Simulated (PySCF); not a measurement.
# Simulated characterisation data

Calculated, not measured (PySCF 2.14): PBE0/pcSseg-1 with gauge-including orbitals, coordinates at the GFN2-xTB level. Averaged over atoms made equivalent by symmetry, fast rotation or ring inversion, single conformer, isolated molecule, non-relativistic.

Shifts are taken against calculated references (same method and geometry level): 1H (31.72 ppm) and 13C (186.93 ppm) against TMS. Splittings of carbon signals by F and P are missing where no couplings were computed. Where no couplings were computed, multiplicities follow the n + 1 count of equivalent neighbours, and m marks all less simple cases (inequivalent or close neighbours, rings, F or P nearby). Shifts are as computed. Against solution values, carbons near 30 ppm lie about +3 ppm off and those near 130 ppm about +5 ppm. Of 1211 compounds with measured shifts, 218 miss one by over three times the rms of a fit or turn the order of signals round; such compounds aren't used in these exercises. OH and NH positions are gas-phase values without hydrogen bonding to other molecules.

**1.** `C/C(=C\C(C)(C)C)C(=O)F`, C₈H₁₃FO. 1H NMR (400 MHz, computed): δ 7.66 (m, 1H), 2.16 (s, 3H), 1.25 (s, 9H). 13C{1H} NMR (computed): δ 171.9, 167.1, 129.3, 35.6, 30.7, 15.5.

**2.** SMILES C[SiH2][Si@H](F)c1ccco1, C₅H₉FOSi₂. 1H NMR (400 MHz, computed): δ 7.75 (m, 1H), 7.39 (m, 1H), 6.84 (m, 1H), 6.10 (m, 1H), 4.12 (m, 1H), 4.07 (m, 1H), 0.31 (m, 3H). 13C{1H} NMR (computed): δ 159.4, 152.8, 129.5, 117.5, -10.8.

**3.** SMILES [H]/N=C1\CCC1(F)F, C₄H₅F₂N. 1H NMR (400 MHz, computed): δ 11.97 (br s, 1H), 2.59 (m, 2H), 2.52 (m, 2H). 13C{1H} NMR (computed): δ 182.1, 129.3, 33.1, 31.4.

**4.** SMILES C[SiH2]n1cncc1F, C₄H₇FN₂Si. 1H NMR (400 MHz, computed): δ 6.85 (m, 1H), 6.81 (m, 1H), 5.14 (q, 2H), 0.61 (t, 3H). 13C{1H} NMR (computed): δ 161.9, 134.2, 114.2, -3.3.

Time and hardware: 4 timed runs behind this (PBE0/pcSseg-1 NMR shielding; inputs of 12 to 23 atoms) took 18 s to 3.3 min of wall time each, on one thread of various Arm Neoverse and Intel Xeon processors (where recorded). Some hosts were shared with other jobs.
